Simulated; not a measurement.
Two structures of CH₆O₂SSi, closed shell, reached by relaxing down either side of one saddle point (PBE0-D4/def2-TZVP). Energies are electronic, without zero-point energy. Program: an electronic-structure code. Basis: def2-TZVPP and def2-QZVPP. Cores are frozen in the correlated methods. Extrapolation: Hartree–Fock as exp(−7.88 √X), correlation as X^−2.97. First:

H1  (1.339, 1.379, 0.837)
Si2  (0.683, 0.992, -0.427)
C3  (-0.996, 0.077, -0.069)
S4  (-2.387, 0.979, -0.706)
O5  (-1.130, -0.975, 0.511)
H6  (0.575, -1.525, 1.038)
O7  (1.529, -1.344, 1.042)
H8  (1.518, 0.176, -1.334)
H9  (0.246, 2.216, -1.154)
H10  (-3.307, 0.089, -0.287)
H11  (1.930, -2.064, 0.551)
(Å)

Second:

```json
{"atom": "H1", "x (Å)": "1.6134", "y (Å)": "-0.3317", "z (Å)": "1.3546"}
{"atom": "Si2", "x (Å)": "0.5873", "y (Å)": "1.3318", "z (Å)": "-0.4274"}
{"atom": "C3", "x (Å)": "-0.9014", "y (Å)": "0.2386", "z (Å)": "-0.3009"}
{"atom": "S4", "x (Å)": "-2.4573", "y (Å)": "0.9099", "z (Å)": "-0.6180"}
{"atom": "O5", "x (Å)": "-0.9278", "y (Å)": "-0.9758", "z (Å)": "0.1902"}
{"atom": "H6", "x (Å)": "-0.0130", "y (Å)": "-1.2350", "z (Å)": "0.4918"}
{"atom": "O7", "x (Å)": "1.4885", "y (Å)": "-1.2826", "z (Å)": "1.1991"}
{"atom": "H8", "x (Å)": "1.4994", "y (Å)": "0.4627", "z (Å)": "-1.2480"}
{"atom": "H9", "x (Å)": "0.0777", "y (Å)": "2.3997", "z (Å)": "-1.3423"}
{"atom": "H10", "x (Å)": "-3.1707", "y (Å)": "0.0128", "z (Å)": "0.0949"}
{"atom": "H11", "x (Å)": "2.2041", "y (Å)": "-1.5305", "z (Å)": "0.6059"}
```

Task: Which bonds change from the first to the second?

Result: CH₄OSSi ([O][C]([SiH3])[SH]) + H₂O → CH₄OSSi ([OH][C]([SiH2])[SH]) + H₂O; bonds formed: H1–O7, O5–H6; bonds broken: H1–Si2, H6–O7.

Task: Give the saddle point's structure and its height above each. (To be estimated.)

Result: The calculation gives: 1.957 eV above the first and 0.523 eV above the second (CCSD(T) at an estimated basis limit (MP2 extrapolated from triple and quadruple zeta, plus CCSD(T) − MP2 in triple zeta)).
H1  (1.510, -0.086, 0.864)
Si2  (0.799, 1.136, -0.471)
C3  (-0.858, 0.141, -0.219)
S4  (-2.366, 0.860, -0.670)
O5  (-0.860, -0.991, 0.317)
H6  (0.289, -1.214, 0.832)
O7  (1.337, -1.112, 1.291)
H8  (1.084, 0.580, -1.842)
H9  (0.271, 2.507, -0.767)
H10  (-3.168, -0.115, -0.190)
H11  (1.961, -1.705, 0.854)
(Å)

No T1 diagnostic of these runs exceeds 0.021. The restricted Hartree–Fock reference is unstable towards an unrestricted one at one or more of these structures.

Labels in which every atom is bracketed show which atoms are joined, not bond orders.

For scale, one of the runs: CCSD(T)/def2-TZVPP, 261 basis functions, launched by `dft run in.yaml --threads 8 --pin off --events-out ev --progress --plain --max-ram 19148MiB`. The run took 26 s on 8 CPU threads of an AMD EPYC 9R45 (shared host), with 6.2 GiB of host memory at its peak.
